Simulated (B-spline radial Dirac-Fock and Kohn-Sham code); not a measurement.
The computed values come from a radial finite-basis atomic code: one-electron (LDA, Dirac) transition rates at Dirac-Fock energies. Free neutral atoms.

Q: Order these holes by natural width, smallest first.
A. I M4 (3d3/2)
B. Rg L2 (2p1/2)
C. Kr K (1s)
D. Ra M5 (3d5/2)
E. Zn L2 (2p1/2)

A: A (0.602 eV), E (0.694 eV), C (2.66 eV), D (3.27 eV), B (18.1 eV).
